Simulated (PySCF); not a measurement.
Method: B3LYP-D3(BJ)/def2-TZVP (PySCF). Gas-phase values, no solvent. One relaxed conformer stands for a flexible species; it need not be the lowest. B3LYP has the VWN-RPA correlation part, as in Gaussian. Delta-SCF ions had no search for a lower state. Excitations are Tamm–Dancoff values on a coarser integration grid. The basis has no diffuse functions, so Rydberg states are missing or too high.

Reference species (SMILES): `C/C(=C/C#N)[SiH3]` (neutral, multiplicity 1).

```
Item                                       Value
--------------------------------------  --------
T1 excitation (TDA)                      3.59 eV
vertical ionisation energy (Delta-SCF)   9.88 eV
HOMO                                    -7.78 eV
LUMO                                    -1.90 eV
```

After one change: the T1 excitation (TDA) goes up by 0.03 eV; the vertical ionisation energy (Delta-SCF) decreases by 0.30 eV; the HOMO rises by 0.28 eV; the LUMO rises by 0.25 eV.

**Question.** Name the change that produced these shifts. The new species is one of these.
(A) `C=C([SiH3])CC#N`
(B) `C/C(C#N)=C/[SiH3]`
(C) `C/C([SiH3])=C\C#N`
(D) `N#C/C=C/C[SiH3]`

**Answer.** D, `N#C/C=C/C[SiH3]`
